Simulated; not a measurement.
All-electron atom: Og in [Rn] 5f14 6d10 7s2 7p5 6f1 (a chosen configuration; the ground configuration is not known).

Method: Dirac Kohn-Sham, LDA (Slater exchange, Perdew-Wang correlation), spin-unpolarised, spherical densities, point nucleus; open shells are shared between the two j in proportion to 2j + 1; computed with a radial shooting solver on a logarithmic mesh with Libxc functionals.

Energy parts (eV):
part                       energy
total                 -1501228.24
kinetic                2413240.66
electron-nucleus      -4413273.84
Hartree                 519588.17
exchange-correlation    -20783.22

Orbitals (lengths in bohr, moments of r in powers of bohr; r(max) is where P^2 peaks):
orbital      occ.  eigenvalue (eV)      <r^4>    <1/r>    r(max)  small-component weight
1s1/2           2        -224695.1  4.179e-08    229.4  0.004356                2.42e-01
2s1/2           2        -47017.34  4.800e-06    62.75   0.03060                6.08e-02
2p1/2           2        -45539.72  2.454e-06    62.03   0.01909                6.09e-02
2p3/2           4        -30597.19  9.239e-06    30.62   0.03248                4.34e-02
3s1/2           2        -12754.04  0.0001781    21.21   0.08952                2.13e-02
3p1/2           2        -12120.04  0.0001434    20.92   0.08119                2.12e-02
3p3/2           4        -8465.664  0.0003714    12.57    0.1069                1.60e-02
3d3/2           4        -7634.211  0.0002205    12.47   0.08038                1.59e-02
3d5/2           6        -7065.432  0.0002758    11.43   0.08638                1.50e-02
4s1/2           2        -3757.908   0.003347    8.817    0.1992                8.41e-03
4p1/2           2        -3461.041   0.003220    8.632    0.1940                8.28e-03
4p3/2           4        -2400.428   0.007230    5.814    0.2407                6.26e-03
4d3/2           4        -1991.032   0.006702    5.649    0.2266                6.03e-03
4d5/2           6        -1833.547   0.008025    5.277    0.2380                5.66e-03
4f5/2           6        -1298.385   0.006279    5.073    0.1928                5.30e-03
4f7/2           8        -1251.240   0.006824    4.935    0.1976                5.14e-03
5s1/2           2        -1045.646    0.04650    4.046    0.3946                3.30e-03
5p1/2           2        -912.9222    0.05036    3.903    0.3978                3.17e-03
5p3/2           4        -595.8311     0.1104    2.817    0.4835                2.33e-03
5d3/2           4        -418.6093     0.1384    2.623    0.4952                2.08e-03
5d5/2           6        -376.4533     0.1663    2.467    0.5177                1.93e-03
6s1/2           2        -230.0831     0.6963    1.838    0.7641                1.08e-03
6p1/2           2        -179.3447     0.8810    1.716    0.7963                9.72e-04
5f5/2           6        -163.6418     0.2863    2.138    0.5421                1.51e-03
5f7/2           8        -153.8517     0.3142    2.082    0.5537                1.45e-03
6p3/2           4        -103.4569      2.190    1.263    0.9835                6.43e-04
6d3/2           4         -46.0853      4.903    1.040     1.118                4.49e-04
6d5/2           6         -39.0752      6.364   0.9694     1.180                3.97e-04
7s1/2           2         -34.6093      17.75   0.7504     1.607                2.36e-04
7p1/2     1.66667         -21.3314      32.86   0.6425     1.793                1.74e-04
7p3/2     3.33333         -11.1681      113.3   0.4544     2.386                9.06e-05
7d3/2           0          -2.3242       1552   0.2564     3.806                2.60e-05
7d5/2           0          -2.0353       2309   0.2345     4.106                2.18e-05
6f5/2    0.428571          -0.4312     138400  0.06723     15.85                1.09e-06
6f7/2    0.571429          -0.4307     138800  0.06697     15.86                1.06e-06
7f5/2           0          -0.0184    1662000  0.04770     29.05                9.70e-07
7f7/2           0          -0.0176    1695000  0.04709     29.10                9.08e-07

The highest occupied level is 6f7/2 at -0.431 eV. The configuration is held as typed, so some empty levels lie below it. The density falls to 0.001 e/bohr^3 at r = 4.53 bohr.

Time and hardware: the run behind this took 0.38 s of wall time on one thread (processor not recorded).
